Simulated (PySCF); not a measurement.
Screening by computed properties: pick the candidate that meets the target.

Each SMILES stands for a single optimised conformer of the isolated species, non-relativistic unless stated. Electronic properties by PySCF.

Dipoles, sizes and rotational constants follow the conformer. The torsions of the flexible species, by atom-mapped SMILES:
- `[CH3:1][CH2:2][CH2:3][P@@:4]1(=[O:5])[CH2:6][C@H:7]1[CH3:8]`: C1–C2–C3–P4 62°, C2–C3–P4–O5 50°
- `[CH2:1]=[CH:2][P@:3]([CH3:4])(=[O:5])[CH2:6][CH2:7][CH3:8]`: C1–C2–P3–C4 127°, C2–P3–C6–C7 180°, P3–C6–C7–C8 -172°
- `[CH3:1][CH2:2][CH2:3][P@H:4](=[S:5])[CH2:6][S:7][CH3:8]`: C1–C2–C3–P4 -60°, C2–C3–P4–S5 -49°, C3–P4–C6–S7 -70°, P4–C6–S7–C8 -88°
- `[CH3:1][CH2:2][C@@H:3]1[C@H:4]([CH3:5])[P@@:6]1([CH3:7])=[O:8]`: C1–C2–C3–C4 161°
- `[CH3:1][C:2](=[O:3])[CH2:4][PH:5][CH:6]([CH3:7])[CH3:8]`: C1–C2–C4–P5 -77°, C2–C4–P5–C6 -153°, C4–P5–C6–C7 165°
- `[CH3:1][C:2](=[S:3])[C@@H:4]1[O:5][CH:6]=[CH:7][Si@H:8]1[CH3:9]`: C1–C2–C4–O5 26°

Question: Wanted: HOMO energy between -7.3 eV and -6.7 eV (PBE0/pcSseg-1) and dipole moment above 3.3 D (PBE0/pcSseg-1), at GFN2-xTB geometries. Which candidate meets both?
A. `C=C[P@](C)(=O)CCC`
B. `CC(=O)CPC(C)C`
C. `CCC[P@@]1(=O)C[C@H]1C`
D. `CC[C@@H]1[C@H](C)[P@@]1(C)=O`
E. `CC(=S)[C@@H]1OC=C[Si@H]1C`
F. `CCC[P@H](=S)CSC`

Answer: C. Computed values:
```
                     species  HOMO energy  dipole moment
           C=C[P@](C)(=O)CCC     -7.48 eV         3.66 D
               CC(=O)CPC(C)C     -7.14 eV         2.77 D
       CCC[P@@]1(=O)C[C@H]1C     -6.81 eV         4.00 D
CC[C@@H]1[C@H](C)[P@@]1(C)=O     -6.62 eV         4.31 D
             CCC[P@H](=S)CSC     -6.45 eV         3.35 D
   CC(=S)[C@@H]1OC=C[Si@H]1C     -6.27 eV         3.18 D
```

Timing: 6 timed runs behind this (PBE0/pcSseg-1 NMR shielding; inputs of 19 to 21 atoms) took 21 s to 3 min of wall time each (median 51 s), on one thread of various AMD EPYC and Intel Xeon processors (where recorded). Some hosts were shared with other jobs.
